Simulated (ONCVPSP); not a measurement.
**PBE ONCV dataset for Ce (Z = 58), fully relativistic all-electron reference.**

ONCVPSP 4.0.1 was run on this input:

```
# ATOM AND REFERENCE CONFIGURATION
# atsym  z   nc   nv     iexc    psfile
  Ce 58.00    8    6        4      upf
#
#   n    l    f
    1    0    2.00
    2    0    2.00
    2    1    6.00
    3    0    2.00
    3    1    6.00
    3    2   10.00
    4    0    2.00
    4    1    6.00
    4    2   10.00
    4    3    1.00
    5    0    2.00
    5    1    6.00
    5    2    1.00
    6    0    1.50
#
# PSEUDOPOTENTIAL AND OPTIMIZATION
# lmax
    3
#
#   l,   rc,      ep,       ncon, nbas, qcut
    0    2.45    0.00    4    7    3.80
    1    1.95    0.00    4    8    4.20
    2    1.10    0.00    4    8   12.90
    3    1.10    0.00    4    9   17.70
#
# LOCAL POTENTIAL
# lloc, lpopt,  rc(5),   dvloc0
    3    5    1.10    0.00
#
# VANDERBILT-KLEINMAN-BYLANDER PROJECTORs
# l, nproj, debl
    0    2    0.40
    1    1    0.60
    2    2    1.00
    3    0    2.50
#
# MODEL CORE CHARGE
# icmod, fcfact, rcfact
    3    4.50    1.45
#
# LOG DERIVATIVE ANALYSIS
# epsh1, epsh2, depsh
   -6.00    5.00    0.04
#
# OUTPUT GRID
# rlmax, drl
    6.00    0.01
#
# TEST CONFIGURATIONS
# ncnf
    4
# nvcnf
#   n    l    f
    6
    4    2   10.00
    4    3    1.00
    5    0    2.00
    5    1    6.00
    5    2    1.00
    6    0    2.00
#
    6
    4    2   10.00
    4    3    1.00
    5    0    2.00
    5    1    6.00
    5    2    1.00
    6    0    1.00
#
    6
    4    2   10.00
    4    3    1.00
    5    0    2.00
    5    1    6.00
    5    2    1.00
    6    0    0.00
#
    6
    4    2   10.00
    4    3    1.00
    5    0    1.00
    5    1    6.00
    5    2    1.00
    6    0    2.00
#
```

Command:

```bash
oncvpspr.x < Ce.dat > Ce.out
```

Resulting log (shortened: citation, most of the input echo, consistency checks and plot data are left out):

```
ONCVPSP  (Optimized Norm-Conservinng Vanderbilt PSeudopotential)
relativistic version 4.0.1

#   n    l    f        energy (Ha)
    1    0    2.00    -1.4787503D+03
    2    0    2.00    -2.3675550D+02
    2    1    6.00    -2.0711204D+02    -2.2352444D+02
    3    0    2.00    -5.1063447D+01
    3    1    6.00    -4.2238204D+01    -4.5463567D+01
    3    2   10.00    -3.1760897D+01    -3.2453444D+01
    4    0    2.00    -1.0415604D+01
    4    1    6.00    -7.6434003D+00    -8.3360656D+00
    4    2   10.00    -4.1094256D+00    -4.2307843D+00
    4    3    1.00    -2.9580330D-01    -3.0801369D-01
    5    0    2.00    -1.5932545D+00
    5    1    6.00    -9.2590241D-01    -1.0268427D+00
    5    2    1.00    -2.0629199D-01    -2.1421111D-01
    6    0    1.50    -2.2225405D-01

Reference configufation results
  iterations    27
  all-electron total energy (Ha)   -8.86509358D+03

Begin loop to  construct optimized pseudo wave functions
and semi-local pseudopoentials for all angular momenta

Calculating optimized projector #   1

 for l=   0

    Fraction of norm inside rc  0.954436
    Optimizing pswf for qcut=   3.79 a_B^-1,  ecut=   7.20 Ha
    Residual kinetic energy error=  3.49D-04 Ha

    Energy error per electron        Cutoff
         Ha          eV             Ha
         0.01000     0.27211        2.89
         0.00100     0.02721        6.23
         0.00010     0.00272       16.25
         0.00001     0.00027       22.19

Calculating optimized projector #   2

 for l=   0

    Fraction of norm inside rc  0.079868
    Optimizing pswf for qcut=   3.79 a_B^-1,  ecut=   7.20 Ha
    Residual kinetic energy error=  3.98D-04 Ha

    Energy error per electron        Cutoff
         Ha          eV             Ha
         0.01000     0.27211        1.98
         0.00100     0.02721        6.23
         0.00010     0.00272       12.68
         0.00001     0.00027       25.43

Calculating optimized projector #   1

 for l=   1

    Fraction of norm inside rc  0.656469
    Optimizing pswf for qcut=   4.21 a_B^-1,  ecut=   8.85 Ha
    Residual kinetic energy error=  2.63D-03 Ha

    Energy error per electron        Cutoff
         Ha          eV             Ha
         0.01000     0.27211        4.18
         0.00100     0.02721       17.73
         0.00010     0.00272       50.62
         0.00001     0.00027       59.44

Calculating optimized projector #   1

 for l=   1

    Fraction of norm inside rc  0.707789
    Optimizing pswf for qcut=   4.21 a_B^-1,  ecut=   8.85 Ha
    Residual kinetic energy error=  2.26D-03 Ha

    Energy error per electron        Cutoff
         Ha          eV             Ha
         0.01000     0.27211        4.16
         0.00100     0.02721       17.14
         0.00010     0.00272       50.60
         0.00001     0.00027       59.54

Calculating optimized projector #   1

 for l=   2

    Fraction of norm inside rc  0.890400
    Optimizing pswf for qcut=  12.89 a_B^-1,  ecut=  83.13 Ha
    Residual kinetic energy error=  1.63D-05 Ha

    Energy error per electron        Cutoff
         Ha          eV             Ha
         0.01000     0.27211       57.18
         0.00100     0.02721       67.90
         0.00010     0.00272       76.49
         0.00001     0.00027       97.58

Calculating optimized projector #   2

 for l=   2

    Fraction of norm inside rc  0.031489
    Optimizing pswf for qcut=  12.89 a_B^-1,  ecut=  83.13 Ha
    Residual kinetic energy error=  4.03D-06 Ha

    Energy error per electron        Cutoff
         Ha          eV             Ha
         0.01000     0.27211       45.75
         0.00100     0.02721       59.69
         0.00010     0.00272       70.92
         0.00001     0.00027       79.81

Calculating optimized projector #   1

 for l=   2

    Fraction of norm inside rc  0.897348
    Optimizing pswf for qcut=  12.89 a_B^-1,  ecut=  83.13 Ha
    Residual kinetic energy error=  1.93D-05 Ha

    Energy error per electron        Cutoff
         Ha          eV             Ha
         0.01000     0.27211       57.90
         0.00100     0.02721       68.50
         0.00010     0.00272       77.00
         0.00001     0.00027      102.82

Calculating optimized projector #   2

 for l=   2

    Fraction of norm inside rc  0.032673
    Optimizing pswf for qcut=  12.89 a_B^-1,  ecut=  83.13 Ha
    Residual kinetic energy error=  5.21D-06 Ha

    Energy error per electron        Cutoff
         Ha          eV             Ha
         0.01000     0.27211       46.72
         0.00100     0.02721       60.68
         0.00010     0.00272       72.26
         0.00001     0.00027       80.75

Calculating optimized projector #   1

 for l=   3

    Fraction of norm inside rc  0.603486
    Optimizing pswf for qcut=  17.71 a_B^-1,  ecut= 156.83 Ha
    Residual kinetic energy error=  3.63D-07 Ha

    Energy error per electron        Cutoff
         Ha          eV             Ha
         0.01000     0.27211       95.88
         0.00100     0.02721      113.10
         0.00010     0.00272      127.07
         0.00001     0.00027      138.14

Calculating optimized projector #   1

 for l=   3

    Fraction of norm inside rc  0.610578
    Optimizing pswf for qcut=  17.71 a_B^-1,  ecut= 156.83 Ha
    Residual kinetic energy error=  3.03D-07 Ha

    Energy error per electron        Cutoff
         Ha          eV             Ha
         0.01000     0.27211       96.17
         0.00100     0.02721      113.32
         0.00010     0.00272      127.31
         0.00001     0.00027      138.35

Construct Vanderbilt / Kleinmman-Bylander projectors

B matrix Hermiticity error, ll=  0  kap= -1
   1   2    9.9344D-05

  Orthonormal projector coefficients  2.5159E+01  1.1095E+00

B matrix Hermiticity error, ll=  2  kap= -3
   1   2    6.7868D-04

  Orthonormal projector coefficients  1.1731E+01 -4.0243E+00

B matrix Hermiticity error, ll=  2  kap=  2
   1   2    7.1710D-04

  Orthonormal projector coefficients  1.1504E+01 -3.9458E+00

 Orthonormal scalar projector coefficients, l =  1
  1.1903E+01  7.4071E-03

 Orthonormal spin-orbit projector coefficients, l =  1
 -8.2159E-01  2.1463E-01

 Orthonormal scalar projector coefficients, l =  2
  1.1639E+01 -3.9911E+00 -8.5827E-04  2.3086E-05

 Orthonormal spin-orbit projector coefficients, l =  2
  1.4040E-01 -1.1248E-01  3.2017E-02 -8.0903E-04

 Orthonormal scalar projector coefficients, l =  3

 Orthonormal spin-orbit projector coefficients, l =  3

Model core correction analysis
  based on d2Exc/dn_idn_j

d2excae - all-electron derivatives

   -2.538905D-02   -1.685510D-02   -5.740618D-03   -3.663577D-03
   -1.082682D-03   -6.166774D-04
   -1.685514D-02   -1.506340D-02   -1.093629D-02   -8.465680D-03
   -3.614513D-03   -1.471331D-03
   -5.740570D-03   -1.093615D-02   -1.994238D-02   -1.727258D-02
   -7.298478D-03   -1.552551D-03
   -3.663565D-03   -8.465583D-03   -1.727261D-02   -1.704824D-02
   -1.000928D-02   -2.500228D-03
   -1.082684D-03   -3.614422D-03   -7.298390D-03   -1.000914D-02
   -1.471076D-02   -1.284665D-02
   -6.166788D-04   -1.471069D-03   -1.552214D-03   -2.499316D-03
   -1.284412D-02   -2.460411D-02

d2excps - pseudofunction derivatives with no core correction

   -4.727215D-02   -3.159217D-02   -1.456139D-02   -6.112742D-03
   -2.048526D-03   -1.532987D-03
   -3.159265D-02   -2.549564D-02   -1.802012D-02   -1.273343D-02
   -5.238997D-03   -2.148601D-03
   -1.456159D-02   -1.801999D-02   -2.191726D-02   -2.073484D-02
   -9.096553D-03   -1.676862D-03
   -6.112764D-03   -1.273318D-02   -2.073460D-02   -2.289913D-02
   -1.335980D-02   -2.884977D-03
   -2.048572D-03   -5.238762D-03   -9.096176D-03   -1.335957D-02
   -1.899149D-02   -1.510022D-02
   -1.533023D-03   -2.148112D-03   -1.676085D-03   -2.883172D-03
   -1.509520D-02   -2.817291D-02

rms 2nd derivative error    6.387429E-03

rmatch, rhocmatch    0.5894   52.8436

Teter function model core charge with specified parameters

d2excps - pseudofunction derivatives with core correction

   -3.312698D-02   -2.342282D-02   -1.185687D-02   -5.641454D-03
   -1.337597D-03   -1.195401D-03
   -2.342293D-02   -2.061125D-02   -1.642591D-02   -1.238085D-02
   -4.848272D-03   -1.954181D-03
   -1.185689D-02   -1.642576D-02   -2.133030D-02   -2.052575D-02
   -8.965550D-03   -1.610094D-03
   -5.641461D-03   -1.238059D-02   -2.052549D-02   -2.279955D-02
   -1.334328D-02   -2.863710D-03
   -1.337597D-03   -4.848028D-03   -8.965169D-03   -1.334304D-02
   -1.894239D-02   -1.508384D-02
   -1.195415D-03   -1.953685D-03   -1.609293D-03   -2.861903D-03
   -1.507882D-02   -2.816504D-02

rms 2nd derivative error    3.650024E-03

Pseudoatom total energy -209.431716

Diagnostic tests using Vanderbilt-Kleinman-Bylander pseudopotentials
  relativistic with J = L +/- 1/2 projectors

   l  kap   rcore       rmatch      e in        delta e    norm test   slope test

   0  -1   2.4620764   2.5368304  -1.5932545   0.0000004   1.0000846   1.0000789
   0  -1   2.4620764   2.5368304  -0.2222541   0.0000011   1.0000293   1.0000264

   1  -2   1.9614546   2.0210086  -0.9259024  -0.0000069   0.9999970   1.0000163
   1   1   1.9614546   2.0210086  -1.0268427  -0.0000017   0.9999990   1.0000015

   2  -3   1.1045162   1.1380517  -4.1094256  -0.0000645   1.0003967   1.0004570
   2   2   1.1045162   1.1380517  -4.2307843  -0.0000265   1.0004284   1.0004294
   2  -3   1.1045162   1.1380517  -0.2062920   0.0000217   1.0001548   1.0001460
   2   2   1.1045162   1.1380517  -0.2142111   0.0000676   1.0003106   1.0003057

   3  -4   1.1045162   1.1380517  -0.2958033  -0.0051535   1.0004562   0.9915612
   3   3   1.1045162   1.1380517  -0.3080137   0.0070568   0.9993819   1.0110380

Diagnostic tests using Vanderbilt-Kleinman-Bylander pseudopotentials
  relativistic with scalar and spin-orbit non-local projectors

   l  kap   rcore       rmatch      e in        delta e    norm test   slope test

   0  -1   2.4620764   2.5368304  -1.5932545   0.0000004   1.0000846   1.0000789
   0  -1   2.4620764   2.5368304  -0.2222541   0.0000011   1.0000293   1.0000264

   1  -2   1.9614546   2.0210086  -0.9259024  -0.0016000   1.0005718   0.9977667
   1   1   1.9614546   2.0210086  -1.0268427  -0.0018122   1.0007027   0.9982100

   2  -3   1.1045162   1.1380517  -4.1094256   0.0001603   1.0003654   1.0004718
   2   2   1.1045162   1.1380517  -4.2307843   0.0002000   1.0003972   1.0004428
   2  -3   1.1045162   1.1380517  -0.2062920   0.0000292   1.0002357   1.0001587
   2   2   1.1045162   1.1380517  -0.2142111   0.0000750   1.0003818   1.0003163

   3  -4   1.1045162   1.1380517  -0.2958033  -0.0051535   1.0004562   0.9915612
   3   3   1.1045162   1.1380517  -0.3080137   0.0070568   0.9993819   1.0110380

Ghost test for J = L + 1/2

 Testing for bound ghosts
   n   l    E NL Schr. Eq   E Basis Diag.   E Cutoff

       0                      -21.076112     31.45  WARNING - GHOST(-)
   1   0       -1.593254       -1.591417     31.45
   2   0       -0.222253       -0.207212     31.45

       1                      -14.874988     57.84  WARNING - GHOST(-)
   2   1       -0.925909       -0.925598     57.84

   3   2       -4.109490       -4.109477    283.73
   4   2       -0.206270        0.064087    283.73

 Testing for highly-localized positive-energy ghosts
       l    <radius>/rc     E Basis Diag.   E Cutoff

       0        0.416287        0.194794     31.45  WARNING - GHOST(+)

Ghost test for J = L - 1/2

 Testing for bound ghosts
   n   l    E NL Schr. Eq   E Basis Diag.   E Cutoff

       0                      -21.076112     31.45  WARNING - GHOST(-)
   1   0       -1.593254       -1.591417     31.45
   2   0       -0.222253       -0.207212     31.45

       1                      -13.938027     57.84  WARNING - GHOST(-)
   2   1       -1.026844       -1.026549     57.84

   3   2       -4.230811       -4.230798    283.73
   4   2       -0.214144        0.044616    283.73

 Testing for highly-localized positive-energy ghosts
       l    <radius>/rc     E Basis Diag.   E Cutoff

       0        0.416287        0.194794     31.45  WARNING - GHOST(+)

Test configuration 0

   n   l kap    f        eae           eps        diff
   1   0  -1  2.0000-1478.75026673
   2   0  -1  2.0000 -236.75549549
   2   1  -2  4.0000 -207.11203577
   2   1   1  2.0000 -223.52444382
   3   0  -1  2.0000  -51.06344731
   3   1  -2  4.0000  -42.23820386
   3   1   1  2.0000  -45.46356744
   3   2  -3  6.0000  -31.76089715
   3   2   2  4.0000  -32.45344417
   4   0  -1  2.0000  -10.41560387
   4   1  -2  4.0000   -7.64340032
   4   1   1  2.0000   -8.33606556
   4   2  -3  6.0000   -4.10942559   -4.10949007   -6.45E-05
   4   2   2  4.0000   -4.23078433   -4.23081086   -2.65E-05
   4   3  -4  0.5714   -0.29580330   -0.30095685   -5.15E-03
   4   3   3  0.4286   -0.30801369   -0.30095685    7.06E-03
   5   0  -1  2.0000   -1.59325453   -1.59325408    4.46E-07
   5   1  -2  4.0000   -0.92590241   -0.92590932   -6.91E-06
   5   1   1  2.0000   -1.02684275   -1.02684449   -1.74E-06
   5   2  -3  0.6000   -0.20629199   -0.20627031    2.17E-05
   5   2   2  0.4000   -0.21421111   -0.21414351    6.76E-05
   6   0  -1  1.5000   -0.22225405   -0.22225294    1.11E-06

    Total energies and differences
      AE_ref= -8.86509358E+03  AE_tst= -8.86509358E+03  dif=  0.00E+00
      PS_ref= -2.09431716E+02  PS_tst= -2.09431716E+02  dif= -8.53E-13
      PSP excitation error=  8.53E-13

Test configuration 1

   n   l kap    f        eae           eps        diff
   1   0  -1  2.0000-1478.64600023
   2   0  -1  2.0000 -236.65167498
   2   1  -2  4.0000 -207.00819758
   2   1   1  2.0000 -223.42058714
   3   0  -1  2.0000  -50.95968330
   3   1  -2  4.0000  -42.13443950
   3   1   1  2.0000  -45.35979869
   3   2  -3  6.0000  -31.65714371
   3   2   2  4.0000  -32.34969003
   4   0  -1  2.0000  -10.31187825
   4   1  -2  4.0000   -7.53968931
   4   1   1  2.0000   -8.23234803
   4   2  -3  6.0000   -4.00575959   -4.00543602    3.24E-04
   4   2   2  4.0000   -4.12711415   -4.12674552    3.69E-04
   4   3  -4  0.5714   -0.19238257   -0.19729310   -4.91E-03
   4   3   3  0.4286   -0.20457595   -0.19729310    7.28E-03
   5   0  -1  2.0000   -1.48976404   -1.48963535    1.29E-04
   5   1  -2  4.0000   -0.82255991   -0.82258848   -2.86E-05
   5   1   1  2.0000   -0.92342679   -0.92342751   -7.15E-07
   5   2  -3  0.6000   -0.10941039   -0.10942374   -1.33E-05
   5   2   2  0.4000   -0.11682732   -0.11679786    2.95E-05
   6   0  -1  2.0000   -0.13761068   -0.13760538    5.30E-06

    Total energies and differences
      AE_ref= -8.86509358E+03  AE_tst= -8.86518331E+03  dif= -8.97E-02
      PS_ref= -2.09431716E+02  PS_tst= -2.09521444E+02  dif= -8.97E-02
      PSP excitation error= -2.41E-06

Test configuration 2

   n   l kap    f        eae           eps        diff
   1   0  -1  2.0000-1478.86499119
   2   0  -1  2.0000 -236.86966700
   2   1  -2  4.0000 -207.22622922
   2   1   1  2.0000 -223.63866066
   3   0  -1  2.0000  -51.17749701
   3   1  -2  4.0000  -42.35225348
   3   1   1  2.0000  -45.57762534
   3   2  -3  6.0000  -31.87494193
   3   2   2  4.0000  -32.56749083
   4   0  -1  2.0000  -10.52954980
   4   1  -2  4.0000   -7.75732211
   4   1   1  2.0000   -8.44999894
   4   2  -3  6.0000   -4.22328267   -4.22394047   -6.58E-04
   4   2   2  4.0000   -4.34464796   -4.34527941   -6.31E-04
   4   3  -4  0.5714   -0.40919996   -0.41472590   -5.53E-03
   4   3   3  0.4286   -0.42143726   -0.41472590    6.71E-03
   5   0  -1  2.0000   -1.70663417   -1.70682125   -1.87E-04
   5   1  -2  4.0000   -1.03879359   -1.03877060    2.30E-05
   5   1   1  2.0000   -1.13992360   -1.13992620   -2.60E-06
   5   2  -3  0.6000   -0.31115134   -0.31108661    6.47E-05
   5   2   2  0.4000   -0.31960834   -0.31949456    1.14E-04
   6   0  -1  1.0000   -0.31193184   -0.31194785   -1.60E-05

    Total energies and differences
      AE_ref= -8.86509358E+03  AE_tst= -8.86496022E+03  dif=  1.33E-01
      PS_ref= -2.09431716E+02  PS_tst= -2.09298356E+02  dif=  1.33E-01
      PSP excitation error= -2.61E-06

Test configuration 3

   n   l kap    f        eae           eps        diff
   1   0  -1  2.0000-1479.12244531
   2   0  -1  2.0000 -237.12570909
   2   1  -2  4.0000 -207.48232521
   2   1   1  2.0000 -223.89481704
   3   0  -1  2.0000  -51.43308907
   3   1  -2  4.0000  -42.60784345
   3   1   1  2.0000  -45.83324461
   3   2  -3  6.0000  -32.13054416
   3   2   2  4.0000  -32.82310074
   4   0  -1  2.0000  -10.78470483
   4   1  -2  4.0000   -8.01239423
   4   1   1  2.0000   -8.70511273
   4   2  -3  6.0000   -4.47815943   -4.48109459   -2.94E-03
   4   2   2  4.0000   -4.59954593   -4.60249982   -2.95E-03
   4   3  -4  0.5714   -0.66238564   -0.66937695   -6.99E-03
   4   3   3  0.4286   -0.67470679   -0.66937695    5.33E-03
   5   0  -1  2.0000   -1.95928500   -1.96018735   -9.02E-04
   5   1  -2  4.0000   -1.28902383   -1.28899738    2.65E-05
   5   1   1  2.0000   -1.39100069   -1.39109683   -9.61E-05
   5   2  -3  0.6000   -0.54172836   -0.54161733    1.11E-04
   5   2   2  0.4000   -0.55132049   -0.55115555    1.65E-04
   6   0  -1  0.0000   -0.50554209   -0.50554209    0.00E+00

    Total energies and differences
      AE_ref= -8.86509358E+03  AE_tst= -8.86455306E+03  dif=  5.41E-01
      PS_ref= -2.09431716E+02  PS_tst= -2.08891128E+02  dif=  5.41E-01
      PSP excitation error= -7.49E-05

Test configuration 4

   n   l kap    f        eae           eps        diff
   1   0  -1  2.0000-1479.11185203
   2   0  -1  2.0000 -237.10854757
   2   1  -2  4.0000 -207.46545762
   2   1   1  2.0000 -223.87825646
   3   0  -1  2.0000  -51.41193507
   3   1  -2  4.0000  -42.58666524
   3   1   1  2.0000  -45.81230643
   3   2  -3  6.0000  -32.10972384
   3   2   2  4.0000  -32.80235425
   4   0  -1  2.0000  -10.75882411
   4   1  -2  4.0000   -7.98575728
   4   1   1  2.0000   -8.67889159
   4   2  -3  6.0000   -4.44938323   -4.45724695   -7.86E-03
   4   2   2  4.0000   -4.57103741   -4.57900933   -7.97E-03
   4   3  -4  0.5714   -0.61376774   -0.62379024   -1.00E-02
   4   3   3  0.4286   -0.62667167   -0.62379024    2.88E-03
   5   0  -1  1.0000   -1.87954416   -1.88599642   -6.45E-03
   5   1  -2  4.0000   -1.18934976   -1.18843827    9.11E-04
   5   1   1  2.0000   -1.29724807   -1.29692300    3.25E-04
   5   2  -3  0.6000   -0.40822213   -0.40625265    1.97E-03
   5   2   2  0.4000   -0.41889148   -0.41684650    2.04E-03
   6   0  -1  2.0000   -0.36189962   -0.36210266   -2.03E-04

    Total energies and differences
      AE_ref= -8.86509358E+03  AE_tst= -8.86350393E+03  dif=  1.59E+00
      PS_ref= -2.09431716E+02  PS_tst= -2.07838361E+02  dif=  1.59E+00
      PSP excitation error= -3.70E-03
```

Note: ghosts flagged at negative energy: s at -573.5 eV, p3/2 at -404.8 eV, p1/2 at -379.3 eV; GHOST(+) flagged for s at 5.3 eV. A true bound ghost makes a file unfit for plane-wave use.

The run took about 7.9 s on one core of a shared server CPU.
